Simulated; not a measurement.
Nudged elastic band run: ClH5Sn

Input:

```yaml
crystal:
  periodic: [false, false, false]
  atoms:
    - { symbol: Sn, position_ang: [0.4853, 0.0, -0.208641] }
    - { symbol: Cl, position_ang: [0.283585, 0.0, 2.183825] }
    - { symbol: H, position_ang: [2.182562, 0.0, -0.53887] }
    - { symbol: H, position_ang: [-0.291966, 1.43924, -0.767123] }
    - { symbol: H, position_ang: [-0.291966, -1.43924, -0.767123] }
    - { symbol: H, position_ang: [-3.316058, 0.0, 1.560495] }
    - { symbol: H, position_ang: [-2.607257, 0.0, 1.855235] }
basis:
  gaussian: { orbitals: def2-SVP }
hamiltonian:
  xc: blyp
  dispersion: d4
neb:
  order_check: false
  images: 7
  f_tol: 0.05
  max_iterations: 60
  final_atoms:
    - { symbol: Sn, position_ang: [-0.32614775, 8.5e-07, -0.54458014] }
    - { symbol: Cl, position_ang: [-0.57890557, -4.11e-06, 3.5661441] }
    - { symbol: H, position_ang: [1.16879348, 2.88e-06, 0.31435854] }
    - { symbol: H, position_ang: [-0.46183667, 1.41751484, -1.52622318] }
    - { symbol: H, position_ang: [-0.46183628, -1.41751616, -1.52621806] }
    - { symbol: H, position_ang: [-1.64558756, 2.84e-06, 0.58976229] }
    - { symbol: H, position_ang: [-1.25027965, -1.13e-06, 2.44455444] }
  initial_path:
    images:
      - { positions_ang: [[0.4853, 0.0, -0.208641], [0.283585, 0.0, 2.183825], [2.182562, 0.0, -0.53887], [-0.291966, 1.43924, -0.767123], [-0.291966, -1.43924, -0.767123], [-3.316058, 0.0, 1.560495], [-2.607257, 0.0, 1.855235]] }
      - { positions_ang: [[0.36873057, 0.0, -0.15116966], [0.18912909, 0.0, 2.33259862], [2.05747568, 0.0, -0.5267362], [-0.41297721, 1.43438, -0.72316651], [-0.41297721, -1.43438, -0.72316651], [-2.97245496, 0.0, 1.3165112], [-2.37272595, 0.0, 1.79292705]] }
      - { positions_ang: [[0.25216113, 0.0, -0.09369832], [0.09467318, 0.0, 2.48137223], [1.93238936, 0.0, -0.51460239], [-0.53398842, 1.42952, -0.67921002], [-0.53398842, -1.42952, -0.67921002], [-2.62885192, 0.0, 1.0725274], [-2.13819491, 0.0, 1.73061911]] }
      - { positions_ang: [[0.1355917, 0.0, -0.03622697], [0.00021727, 0.0, 2.63014585], [1.80730304, 0.0, -0.50246859], [-0.65499963, 1.42466, -0.63525353], [-0.65499963, -1.42466, -0.63525353], [-2.28524888, 0.0, 0.8285436], [-1.90366386, 0.0, 1.66831116]] }
      - { positions_ang: [[0.01902227, 0.0, 0.02124437], [-0.09423864, 0.0, 2.77891947], [1.68221671, 0.0, -0.49033478], [-0.77601084, 1.4198, -0.59129703], [-0.77601084, -1.4198, -0.59129703], [-1.94164584, 0.0, 0.5845598], [-1.66913281, 0.0, 1.60600322]] }
      - { positions_ang: [[-0.06727024, 2.1e-07, -0.12021176], [-0.21540537, -1.03e-06, 2.97572563], [1.5538609, 7.2e-07, -0.28916145], [-0.6974673, 1.41922871, -0.82502857], [-0.6974672, -1.41922904, -0.82502729], [-1.86763127, 7.1e-07, 0.58586042], [-1.56441952, -2.8e-07, 1.81564102]] }
      - { positions_ang: [[-0.15356274, 4.2e-07, -0.26166789], [-0.33657211, -2.06e-06, 3.17253178], [1.4255051, 1.44e-06, -0.08798812], [-0.61892375, 1.41865742, -1.05876011], [-0.61892356, -1.41865808, -1.05875755], [-1.7936167, 1.42e-06, 0.58716105], [-1.45970623, -5.7e-07, 2.02527883]] }
      - { positions_ang: [[-0.23985525, 6.4e-07, -0.40312401], [-0.45773884, -3.08e-06, 3.36933794], [1.29714929, 2.16e-06, 0.11318521], [-0.54038021, 1.41808613, -1.29249164], [-0.54037992, -1.41808712, -1.2924878], [-1.71960213, 2.13e-06, 0.58846167], [-1.35499294, -8.5e-07, 2.23491664]] }
      - { positions_ang: [[-0.32614775, 8.5e-07, -0.54458014], [-0.57890557, -4.11e-06, 3.5661441], [1.16879348, 2.88e-06, 0.31435854], [-0.46183667, 1.41751484, -1.52622318], [-0.46183628, -1.41751616, -1.52621806], [-1.64558756, 2.84e-06, 0.58976229], [-1.25027965, -1.13e-06, 2.44455444]] }
```

Command:

```bash
$ dft run input.yaml --threads 1 --pin off --max-ram 2048MiB --backend cpu --events-out ev --progress --plain --runs-dir out
```

Output, in part (warnings, iteration lines, the closing report on the highest movable image, with atoms numbered from 0):

```
NEB end point (image 0): max|allowed force component| = 5.589e-3 eV/Å (the criterion of neb.relax_end_points is 1.000e-2)
NEB end point (image 8): max|allowed force component| = 2.912e-2 eV/Å (the criterion of neb.relax_end_points is 1.000e-2)
NEB iter   1: max|band force component| = 3.730e0 eV/Å  barrier→ = 2.7080 eV  barrier← = 1.9974 eV  Δτ_max = 0.2000 Å  (218 SCF iters)
NEB iter   2: max|band force component| = 1.691e0 eV/Å  barrier→ = 2.0732 eV  barrier← = 1.3626 eV  Δτ_max = 0.1970 Å  (191 SCF iters)
NEB iter   3: max|band force component| = 1.098e0 eV/Å  barrier→ = 1.8664 eV  barrier← = 1.1558 eV  Δτ_max = 0.1767 Å  (184 SCF iters)
NEB iter   4: max|band force component| = 4.505e-1 eV/Å  barrier→ = 1.8153 eV  barrier← = 1.1047 eV  CI = image 5  Δτ_max = 0.2000 Å  (180 SCF iters)
NEB iter   5: max|band force component| = 1.973e0 eV/Å  barrier→ = 1.8078 eV  barrier← = 1.0972 eV  CI = image 5  Δτ_max = 0.0508 Å  (176 SCF iters)
NEB iter   6: max|band force component| = 1.684e-1 eV/Å  barrier→ = 1.8072 eV  barrier← = 1.0965 eV  CI = image 5  Δτ_max = 0.0498 Å  (171 SCF iters)
NEB iter   7: max|band force component| = 4.190e-2 eV/Å  barrier→ = 1.8071 eV  barrier← = 1.0965 eV  CI = image 5  Δτ_max = 0.0000 Å  (328 SCF iters)
Total energy: -18427.47237247 eV, -677.1971190990 hartree
Atom 0 at    -0.206897     0.000000    -0.176334 Å, force     0.004352    -0.000000    -0.001988 eV/Å
Atom 1 at    -0.144654    -0.000001     2.723157 Å, force    -0.000671    -0.000000    -0.003200 eV/Å
Atom 2 at     1.503514     0.000001     0.087771 Å, force     0.000657     0.000000    -0.000521 eV/Å
Atom 3 at    -0.684480     1.469899    -0.959933 Å, force     0.000011     0.001834     0.001360 eV/Å
Atom 4 at    -0.684480    -1.469900    -0.959931 Å, force     0.000011    -0.001834     0.001360 eV/Å
Atom 5 at    -1.918996     0.000001     0.871731 Å, force    -0.005727    -0.000000    -0.001668 eV/Å
Atom 6 at    -1.419806    -0.000000     1.731338 Å, force     0.001368     0.000000     0.004657 eV/Å
Dipole moment:    -0.043639    -0.000000    -0.596630 e Å
```

It converged. A vibrational analysis at the climbing image gives 2 clearly imaginary modes (1015i, 100i cm⁻¹): a point of higher order, so a lower path passes nearby. The orbitals stay closed-shell, which can raise the energy where a bond breaks towards radicals; this wasn't checked here.

Final band (atoms are numbered from 1 in the order of the input):

```csv
image,path coordinate (Å),energy (kJ/mol),Sn1–Cl2 (Å),H6–H7 (Å),Sn1–H6 (Å)
0,0.00,0.0,2.40,0.77,4.19
1,0.58,0.2,2.40,0.77,3.73
2,1.15,4.3,2.41,0.77,3.18
3,1.72,28.1,2.44,0.77,2.72
4,2.30,96.7,2.59,0.80,2.31
5,2.87,174.4,2.90,0.99,2.01
6,3.42,117.4,3.24,1.36,1.80
7,3.97,77.6,3.67,1.60,1.75
8,4.52,68.6,4.12,1.90,1.74
```

Run time: 30 s on 1 thread of AMD EPYC 9R45 96-Core Processor (Zen 5) (shared host), peak memory 0.14 GiB.
